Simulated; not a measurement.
All-electron atom: Ac66+ in [Ar] 3d5.

Method: Dirac Kohn-Sham, PBE, spin-unpolarised, spherical densities, point nucleus; open shells are shared between the two j in proportion to 2j + 1; computed with a radial shooting solver on a logarithmic mesh with Libxc functionals.

Energy parts (hartree):
| part | energy |
|---|---|
| total | -21263.3235 |
| kinetic | 26399.6197 |
| electron-nucleus | -50042.2576 |
| Hartree | 2646.9608 |
| exchange-correlation | -267.6463 |

Orbitals (lengths in bohr, moments of r in powers of bohr; <r^-3> diverges for s and p1/2):
orbital,occ.,eigenvalue (hartree),<1/r>,<r^-3>,<r>
1s1/2,2,-4107.829,116.1,-,0.01431
2s1/2,2,-899.3875,29.27,-,0.05911
2p1/2,2,-873.9901,29.13,-,0.04807
2p3/2,4,-753.2448,22.05,31720,0.05773
3s1/2,2,-338.7110,11.17,-,0.1484
3p1/2,2,-328.3136,11.06,-,0.1390
3p3/2,4,-297.8681,9.167,8658,0.1544
3d3/2,2,-283.0438,9.034,1557,0.1322
3d5/2,3,-276.4822,8.639,1224,0.1368
4s1/2,0,-174.0853,5.627,-,0.2858
4p1/2,0,-169.5455,5.563,-,0.2789
4p3/2,0,-158.1830,4.860,3350,0.2999

The highest occupied level is 3d5/2 at -7523.5 eV. Summed over all electrons, <r^2> = 0.3429 bohr^2, which gives a Langevin (diamagnetic) susceptibility term of -0.272 x 10^-6 cm^3/mol. The density falls to 0.001 e/bohr^3 at r = 0.50 bohr. For comparison, the ionisation energy in NIST's Atomic Spectra Database is 7600 eV (theoretical). In exact Kohn-Sham theory the highest level is minus the ionisation energy, but local and semilocal functionals leave it too shallow, through self-interaction and a potential that decays too fast; potentials with the right tail come closer.

Beside tabulated values, note that spin-unpolarised runs miss the spin-polarisation part of the exchange energy of open shells.

Run time: the calculation behind this took 0.11 s (wall time) on one thread (processor not recorded).
